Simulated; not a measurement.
All-electron atom: Th2+ in [Rn] 5f1 6d1 (the NIST ground configuration).

All-electron calculation, Dirac Kohn-Sham, PBEsol, spin-unpolarised, spherical densities, point nucleus; open shells are shared between the two j in proportion to 2j + 1; speed of light set to 171.295 atomic units (1.25 times the physical value, a model run). Program: a radial shooting solver on a logarithmic mesh with Libxc functionals.

Energy parts (hartree):
| part | energy |
|---|---|
| total | -25616.4755 |
| kinetic | 28534.1024 |
| electron-nucleus | -63437.5898 |
| Hartree | 9723.1508 |
| exchange-correlation | -436.1389 |

Orbitals (lengths in bohr, moments of r in powers of bohr; r(90%) holds 90 % of the orbital's charge):
| orbital | occ. | eigenvalue (hartree) | <1/r> | <r> | r(90%) | <r^4> |
|---|---|---|---|---|---|---|
| 1s1/2 | 2 | -3818.574 | 105.0 | 0.01516 | 0.0276 | 2.684e-07 |
| 2s1/2 | 2 | -687.7425 | 25.75 | 0.06305 | 0.0983 | 0.00003888 |
| 2p1/2 | 2 | -663.6316 | 25.73 | 0.05205 | 0.0862 | 0.00002312 |
| 2p3/2 | 4 | -592.4636 | 21.85 | 0.05812 | 0.0942 | 0.00003283 |
| 3s1/2 | 2 | -172.4443 | 9.690 | 0.1612 | 0.237 | 0.001333 |
| 3p1/2 | 2 | -161.1710 | 9.620 | 0.1522 | 0.229 | 0.001145 |
| 3p3/2 | 4 | -144.9839 | 8.592 | 0.1630 | 0.243 | 0.001479 |
| 3d3/2 | 4 | -125.7442 | 8.514 | 0.1410 | 0.218 | 0.0009447 |
| 3d5/2 | 6 | -121.9871 | 8.263 | 0.1444 | 0.223 | 0.001023 |
| 4s1/2 | 2 | -43.34581 | 4.239 | 0.3491 | 0.499 | 0.02700 |
| 4p1/2 | 2 | -38.25755 | 4.143 | 0.3483 | 0.504 | 0.02780 |
| 4p3/2 | 4 | -34.10735 | 3.783 | 0.3700 | 0.534 | 0.03518 |
| 4d3/2 | 4 | -25.43109 | 3.611 | 0.3677 | 0.545 | 0.03743 |
| 4d5/2 | 6 | -24.56076 | 3.523 | 0.3747 | 0.554 | 0.04019 |
| 4f5/2 | 6 | -12.95903 | 3.256 | 0.3660 | 0.569 | 0.04451 |
| 4f7/2 | 8 | -12.72861 | 3.222 | 0.3695 | 0.574 | 0.04612 |
| 5s1/2 | 2 | -9.73741 | 1.897 | 0.7325 | 1.03 | 0.5048 |
| 5p1/2 | 2 | -7.80580 | 1.794 | 0.7656 | 1.09 | 0.6193 |
| 5p3/2 | 4 | -6.85345 | 1.658 | 0.8135 | 1.16 | 0.7896 |
| 5d3/2 | 4 | -3.82771 | 1.439 | 0.9192 | 1.34 | 1.399 |
| 5d5/2 | 6 | -3.66806 | 1.407 | 0.9373 | 1.37 | 1.514 |
| 5f5/2 | 0.428571 | -0.57422 | 0.8634 | 1.546 | 2.51 | 18.43 |
| 5f7/2 | 0.571429 | -0.55812 | 0.8495 | 1.572 | 2.55 | 19.85 |
| 6s1/2 | 2 | -1.88039 | 0.8022 | 1.632 | 2.32 | 12.62 |
| 6p1/2 | 2 | -1.33982 | 0.7087 | 1.829 | 2.63 | 20.68 |
| 6p3/2 | 4 | -1.18522 | 0.6541 | 1.962 | 2.82 | 27.41 |
| 6d3/2 | 0.4 | -0.52303 | 0.4561 | 2.775 | 4.12 | 123.0 |
| 6d5/2 | 0.6 | -0.50829 | 0.4453 | 2.838 | 4.22 | 134.4 |
| 7s1/2 | 0 | -0.49114 | 0.3309 | 3.820 | 5.42 | 373.7 |
| 7p1/2 | 0 | -0.36830 | 0.2794 | 4.500 | 6.40 | 722.9 |
| 7p3/2 | 0 | -0.34402 | 0.2629 | 4.769 | 6.76 | 903.5 |

The highest occupied level is 6d5/2 at -13.831 eV. The density falls to 0.001 e/bohr^3 at r = 4.11 bohr.

Timing: the calculation behind this took 0.27 s of wall time on one thread (processor not recorded).
